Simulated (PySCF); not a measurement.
Ligands exchanged one at a time, In OCH3-C2H5. Isolated molecules, 0 K electronic values unless said otherwise. One relaxed conformer stands for each flexible species; it need not be the lowest. Strings in code marks are SMILES.

The numbers are results of PBE-D3(BJ)/def2-TZVP // CAM-B3LYP-D3(BJ)/def2-SVP run with PySCF, not measurements. Excitations are Tamm–Dancoff values on a coarser integration grid. The basis has no diffuse functions, so Rydberg states are missing or too high.

| species | HOMO–LUMO gap (eV) | T1 excitation (TDA) (eV) | LUMO (eV) |
|---|---|---|---|
| 0 of 3 OCH3 replaced by C2H5 (`[O](C)[In]([O]C)[O]C`) | 3.25 | (withheld) | -2.81 |
| 1 of 3 OCH3 replaced by C2H5 (`C[O][In]([O]C)[CH2]C`) | 3.72 | 3.57 | -1.86 |
| 2 of 3 OCH3 replaced by C2H5 | (withheld) | (withheld) | -1.55 |
| 3 of 3 OCH3 replaced by C2H5 | 3.71 | 3.59 | -1.62 |

### Question
Complete the blanks.

### Answer

- 0 of 3 OCH3 replaced by C2H5 (`[O](C)[In]([O]C)[O]C`), T1 excitation (TDA) (eV): 3.09
- 2 of 3 OCH3 replaced by C2H5, HOMO–LUMO gap (eV): 3.84
- 2 of 3 OCH3 replaced by C2H5, T1 excitation (TDA) (eV): 3.63
